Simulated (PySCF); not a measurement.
Members of one series of related molecules.

All values: PBE0/pcSseg-1 (PySCF) at GFN2-xTB geometries, gas phase, one conformer each.

Problem. Rank by the highest Hirshfeld charge on any atom, highest value first.
A. `CN=P1(C(F)(F)F)CCCC1`
B. `CN=P1(NC)CCCC1`
C. `CC#CP1(=NC)CCCC1`

Solution. B (+0.425 e), C (+0.405 e), A (+0.372 e).

Problem. Rank by the highest IAO charge on any atom, lowest value first.
A. `CN=P1(NC)CCCC1`
B. `CN=P1(C(F)(F)F)CCCC1`
C. `CN=P1(C)CCCC1`
D. `CC#CP1(=NC)CCCC1`

Solution. B (+1.274 e), C (+1.319 e), D (+1.349 e), A (+1.415 e).

All values together:

| SMILES | formula | μ (D) | HOMO (eV) | LUMO (eV) | lowest IAO charge (e) | highest IAO charge (e) | lowest Hirshfeld charge (e) | highest Hirshfeld charge (e) |
| --- | --- | --- | --- | --- | --- | --- | --- | --- |
| CN=P1(C)CCCC1 | C6H14NP | 3.31 | -5.56 | 0.92 | -0.821 (N) | +1.319 (P) | -0.336 (N) | +0.405 (P) |
| CN=P1(NC)CCCC1 | C6H15N2P | 2.20 | -5.60 | 1.04 | -0.829 (N) | +1.415 (P) | -0.331 (N) | +0.425 (P) |
| CC#CP1(=NC)CCCC1 | C8H14NP | 3.65 | -5.72 | 0.12 | -0.798 (N) | +1.349 (P) | -0.320 (N) | +0.405 (P) |
| CN=P1(C(F)(F)F)CCCC1 | C6H11F3NP | 3.17 | -6.38 | 0.79 | -0.781 (N) | +1.274 (P) | -0.306 (N) | +0.372 (P) |
| CN=P1(C[SiH3])CCCC1 | C6H16NPSi | 3.21 | -5.66 | 0.80 | -0.824 (N) | +1.321 (P) | -0.322 (N) | +0.400 (P) |

Conformers: `[CH3:1][N:2]=[P:3]1([CH3:4])[CH2:5][CH2:6][CH2:7][CH2:8]1` with N2–P3–C5–C6 148°, P3–C5–C6–C7 -40°, C5–C6–C7–C8 50°, C6–C7–C8–P3 -36°; `[CH3:1][N:2]=[P:3]1([NH:4][CH3:5])[CH2:6][CH2:7][CH2:8][CH2:9]1` with N2–P3–N4–C5 50°, N2–P3–C6–C7 -149°, P3–C6–C7–C8 40°, C6–C7–C8–C9 -52°, C7–C8–C9–P3 37°; `[CH3:1][C:2]#[C:3][P:4]1(=[N:5][CH3:6])[CH2:7][CH2:8][CH2:9][CH2:10]1` with C3–P4–C7–C8 109°, P4–C7–C8–C9 -33°, C7–C8–C9–C10 51°, C8–C9–C10–P4 -43°; `[CH3:1][N:2]=[P:3]1([C:4]([F:5])([F:6])[F:7])[CH2:8][CH2:9][CH2:10][CH2:11]1` with N2–P3–C8–C9 -121°, P3–C8–C9–C10 -37°, C8–C9–C10–C11 51°, C9–C10–C11–P3 -38°; `[CH3:1][N:2]=[P:3]1([CH2:4][SiH3:5])[CH2:6][CH2:7][CH2:8][CH2:9]1` with N2–P3–C4–Si5 57°, N2–P3–C6–C7 -140°, P3–C6–C7–C8 36°, C6–C7–C8–C9 -51°, C7–C8–C9–P3 41°.

Timing: 5 timed runs behind this (PBE0/pcSseg-1 NMR shielding; inputs of 22 to 25 atoms) took 55 s to 2.2 min of wall time each (median 75 s), on one thread of AMD EPYC 9R14 (where recorded). Some hosts were shared with other jobs.
